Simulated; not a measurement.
An input meant for the cluster ZrO2 (charge 0, singlet; atoms displaced at random, 0.08 Å in each coordinate).

```yaml
crystal:
  periodic: [false, false, false]
  atoms:
    - {symbol: Zr, position_ang: [-1.027077, -0.950306, 0.253399]}
    - {symbol: O, position_ang: [-1.159421, 2.535786, -0.561915]}
    - {symbol: O, position_ang: [2.049956, -1.910838, 0.729982]}
basis:
  gaussian: {orbitals: def2-SVP}
magnetization: {spin_polarized: true, initial_magnetization: 0}
hamiltonian: {xc: {name: BLYP}}
accuracy: high
output: {forces: true}
```

```sh
$ dft run in.yaml --threads 4 --pin off --events-out ev --progress --plain --max-ram 3916MiB
```

Output, abridged:

```
Functional definition: BLYP
1089 factors; integrals over basis functions are off by at most 8.4e-9 eV
mean field evaluation 1: about -5284.2176 eV, gradient 9.2e1 eV
mean field evaluation 2: about -4162.1714 eV, gradient 1.7e2 eV
mean field evaluation 4: about -5279.8095 eV, gradient 9.8e1 eV
mean field evaluation 8: about -5289.7514 eV, gradient 8.3e1 eV
mean field evaluation 16: about -5356.3471 eV, gradient 2.3e-1 eV
mean field evaluation 32: about -5358.5832 eV, gradient 5.7e-1 eV
mean field evaluation 64: about -5351.2091 eV, gradient 1.9e1 eV
mean field evaluation 96: about -5358.5308 eV, gradient 4.2e-1 eV
mean field evaluation 128: about -5358.5206 eV, gradient 1.7e-4 eV
mean field evaluation 160: about -5358.0975 eV, gradient 3.2e-2 eV
mean field evaluation 192: about -5336.3422 eV, gradient 4.5e1 eV
mean field evaluation 224: about -5358.2685 eV, gradient 6.8e-2 eV
mean field evaluation 256: about -5358.4873 eV, gradient 1.1e0 eV
mean field evaluation 288: about -5355.6998 eV, gradient 4.9e0 eV
mean field evaluation 320: about -5347.4833 eV, gradient 2.7e1 eV
mean field evaluation 352: about -5355.0577 eV, gradient 9.4e0 eV
mean field evaluation 384: about -5357.1026 eV, gradient 9.7e-1 eV
mean field evaluation 416: about -5357.3499 eV, gradient 5.3e0 eV
mean field evaluation 448: about -5358.2336 eV, gradient 8.7e-1 eV
mean field evaluation 480: about -5358.2653 eV, gradient 6.5e-2 eV
mean field evaluation 512: about -5357.9487 eV, gradient 3.1e-1 eV
mean field evaluation 544: about -5358.2399 eV, gradient 1.6e-1 eV
mean field evaluation 576: about -5357.8888 eV, gradient 1.8e-1 eV
mean field evaluation 608: about -5358.2627 eV, gradient 6.0e-2 eV
mean field evaluation 640: about -5334.4805 eV, gradient 4.8e1 eV
mean field evaluation 672: about -5357.7664 eV, gradient 2.6e0 eV
mean field evaluation 704: about -5350.1360 eV, gradient 2.0e1 eV
mean field evaluation 736: about -5357.8663 eV, gradient 3.7e0 eV
mean field evaluation 768: about -5357.7142 eV, gradient 4.0e0 eV
mean field evaluation 800: about -5358.4750 eV, gradient 9.3e-1 eV
mean field evaluation 832: about -5358.5206 eV, gradient 2.7e-1 eV
mean field -5358.59409460 eV, -196.9247007910 hartree, gradient 2.9e-8 eV, S^2 2.737728; 25 other end points of the search recorded, 0 dependent functions left out
reference -5358.59414674 eV, -196.9247027071 hartree; 14, 14 occupied and 45, 45 virtual orbitals, 1089 factors
Total energy: -5358.59414674 eV, -196.9247027071 hartree
Atom 0 at    -1.027077    -0.950306     0.253399 Å, force     1.909248     0.732509    -0.010815 eV/Å
Atom 1 at    -1.159421     2.535786    -0.561915 Å, force     0.001521    -1.275828     0.294499 eV/Å
Atom 2 at     2.049956    -1.910838     0.729982 Å, force    -1.910769     0.543319    -0.283684 eV/Å
Dipole moment:    -0.907504    -0.678617     0.081383 e Å
```

(1) Something in this input is off. What?

## Answers

(1) The coordinates are in bohr but typed as ångström. The calculation finished and met its thresholds. The result belongs to that input, not to the species as meant. The unrestricted singlet has broken spin symmetry (⟨S²⟩ up to 2.74).

Cost: the run behind this (3 atoms in its input) took 35 s of wall time on 4 threads of Intel Xeon Platinum 8581C. The host was shared, and the program was a development build.
